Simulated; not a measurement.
Z-matrix (Å, degrees):
```
C
C 1 1.511
H 1 1.093 2 110.8
H 1 1.093 2 110.4 3 119.8
H 1 1.092 2 110.6 3 -120.2
O 2 1.406 1 111.0 3 63.2
H 2 1.098 1 109.9 3 -59.5
H 2 1.096 1 110.0 3 -177.4
Al 6 1.674 2 135.9 1 -103.9
I 9 2.474 6 118.2 2 -1.6
H 9 1.566 6 119.7 2 178.6
```

Charge 0, multiplicity 1. I takes the def2 core potential.

Task: List the B3LYP/def2-TZVPP orbital energies in eV. (Estimate.)

Result: The calculation gave: Occupied: -1525.18, -520.38, -278.25, -276.64, -186.08, -132.20, -132.08, -132.05, -113.12, -73.84, -73.73, -73.64, -51.89, -51.85, -51.83, -51.72, -51.72, -27.34, -20.48, -18.88, -16.92, -13.67, -12.94, -11.68, -10.83, -10.40, -10.25, -8.87, -8.32, -8.13, -7.63, -7.51. Lowest empty: -1.22, -0.66, 0.67, 1.14, 1.90, 2.22, 2.28, 2.80.

B3LYP here is the variant with VWN-RPA as its local correlation; programs differ in this.
